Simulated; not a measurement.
Several starts with the same atoms were relaxed. GeF2Cl2. Multiplicity 1 throughout.

Method: PBE/def2-TZVP, restricted.

```tsv
	start	first stationary point	final structure	point group	ΔE (kcal/mol)
A	square pyramidal with the centre at the apex	first-order saddle (C2v; square planar, trans Cl/F, Cl/F; against the end: Cl–Ge 2.18 against 2.12 Å; sorted bond angles differing by up to 68°)	same bonds, tetrahedral	C2v	0.0
B	seesaw, trans F/F	minimum	same bonds, tetrahedral	C2v	0.0
C	square planar, trans Cl/F, Cl/F	first-order saddle (C2v; square planar, trans Cl/F, Cl/F; against the end: Cl–Ge 2.18 against 2.12 Å; sorted bond angles differing by up to 68°)	same bonds, tetrahedral	C2v	0.0
D	tetrahedral	minimum	same bonds, tetrahedral	C2v	0.0
E	square pyramidal with the centre at the apex	first-order saddle (C2v; square planar, trans Cl/F, Cl/F; against the end: Cl–Ge 2.18 against 2.12 Å; sorted bond angles differing by up to 68°)	same bonds, tetrahedral	C2v	0.0
F	square planar, trans Cl/F, Cl/F	first-order saddle (C2v; square planar, trans Cl/F, Cl/F; against the end: Cl–Ge 2.18 against 2.12 Å; sorted bond angles differing by up to 68°)	same bonds, tetrahedral	C2v	0.0
G	trigonal monopyramidal, Cl at the apex	minimum	same bonds, tetrahedral	C2v	0.0
```

A symmetric start tends to keep its symmetry and may stop on a saddle point; such points were followed down their imaginary modes. ΔE is the electronic energy of the final structure above the lowest one found. Bonds are judged by distance (1.2 times the sum of covalent radii, 1.32 for bridging hydrogen, 1.5 where pieces are held stiffly; atoms across a flat four-ring of two O, N, S or halogen bridges, and doubly bridged s-block atoms, are not joined). An optimiser finds the nearest stationary point, so a lower structure may exist.
